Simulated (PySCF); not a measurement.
These compounds are isomers of formula C5H9BO2.

A. SMILES C1(=C\B(O)O)/[C@H](C)C1
B. SMILES C1[C@H]2C[C@@H](B(O)O)[C@H]21
C. `C(=C1/[C@H](C)C1)/B(O)O`
D. `C=C=CB(OC)OC`
E. `C1C([C@@H]2COBO2)C1`
F. SMILES C1COB(C2CC2)O1

Spectrum 1. ¹³C{¹H} NMR (computed): δ 85.1 (CH), 73.2 (CH2), 18.8 (CH), 5.4 (CH2), 3.4 (CH2).

Spectrum 2. ¹³C{¹H} NMR (computed): δ 235.4 (C), 78.6 (CH), 73.4 (CH2), 52.0 (CH3).

Spectrum 3. ¹³C{¹H} NMR (computed): δ 25.4 (CH2), 21.5 (CH), 14.8 (CH), 13.4 (CH), 13.2 (CH2).

Spectrum 4. ¹³C{¹H} NMR (computed): δ 157.7 (C), 119.7 (CH), 19.5 (CH3), 10.7 (CH), 9.3 (CH2).

Spectrum 5. ¹³C{¹H} NMR (computed): δ 68.1 (CH2), 6.3 (CH2), -6.6 (CH).

Spectrum 6. ¹³C{¹H} NMR (computed): δ 169.7 (C), 114.7 (CH), 18.9 (CH3), 14.3 (CH), 11.7 (CH2).

- spin–spin couplings from B3LYP/pcJ-1 (spin–dipole term left out of most H,H and C,H couplings)
- PBE0/pcSseg-1 with gauge-including orbitals
- geometry: PBE0-D3(BJ)/def2-SVP
- code: PySCF
- non-relativistic Hamiltonian, one conformer, no solvent, one averaged value for each set of equivalent atoms

References, each an isolated molecule treated in the same way: TMS for ¹³C (σ = 184.41 ppm). Carbons bonded to boron are broad in practice. Shifts are as computed. Against solution values, carbons near 30 ppm lie about +2 ppm off and those near 130 ppm about +5 ppm. Of 1313 compounds with measured shifts, 239 miss one by over three times the rms of a fit or turn the order of signals round; such compounds aren't used in these exercises.

Question: Which spectrum belongs to which compound?

Answer: 1–E, 2–D, 3–B, 4–A, 5–F, 6–C.

- Spectrum 1 (E): 5 ¹³C signals; δC 85.1 is an sp3 CH bonded to O; δC 73.2 is an sp3 CH2 bonded to O.
- Spectrum 2 (D): 4 ¹³C signals; δC 235.4 is a central carbon of an allene; δC 52.0 is a methyl carbon bonded to O.
- Spectrum 3 (B): 5 ¹³C signals; δC 25.4 is an sp3 CH2 in a ring; δC 14.8 is a three-membered-ring carbon.
- Spectrum 4 (A): 5 ¹³C signals; δC 157.7 is a fully substituted alkene carbon; δC 119.7 is an alkene CH.
- Spectrum 5 (F): 3 ¹³C signals; δC 68.1 is an sp3 CH2 bonded to O; δC 6.3 is a three-membered-ring carbon.
- Spectrum 6 (C): 5 ¹³C signals; δC 114.7 is an alkene CH; δC 18.9 is a methyl carbon.

Wall-clock times with 17 atoms in the input: PBE0/pcSseg-1 NMR shielding (6 runs), 30 to 57 s each; B3LYP/pcJ-1 indirect spin-spin coupling (6 runs), 96 s to 2.7 min each. They ran on one thread of various Arm Neoverse processors. Each time covers all that its run computed. The hosts were shared, so the times are rough.
